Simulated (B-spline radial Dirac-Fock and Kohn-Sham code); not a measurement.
## Form factor and incoherent scattering function of Er³⁺

System: the Er³⁺ ion, configuration [Xe] 4f10 5d1 (an excited configuration).

Method: Dirac-Fock orbitals of the configuration average with a finite nucleus. Computed with a radial B-spline solver. f₀ is the Fourier transform of the spherical electron density, S the Waller-Hartree incoherent function, and s = sin θ/λ.

```tsv
s (Å⁻¹)	f₀	S
0	65.000	0.000
0.05	64.357	0.683
0.1	62.545	2.471
0.15	59.858	4.819
0.2	56.656	7.291
0.25	53.259	9.689
0.3	49.900	11.972
0.35	46.720	14.139
0.4	43.782	16.180
0.45	41.098	18.079
0.5	38.652	19.827
0.6	34.362	22.917
0.7	30.705	25.618
0.8	27.562	28.074
0.9	24.881	30.348
1	22.631	32.470
1.1	20.775	34.460
1.2	19.259	36.331
1.4	16.990	39.710
1.6	15.331	42.571
1.8	13.935	44.927
2	12.632	46.860
2.5	9.642	50.481
3	7.385	53.102
3.5	5.984	55.129
4	5.172	56.740
5	4.212	59.104
6	3.411	60.695
```

f₀ starts at the number of electrons, 65, and has fallen to half at s ≈ 0.65 Å⁻¹. The sum of ⟨r²⟩ over the electrons is 35.44 bohr².
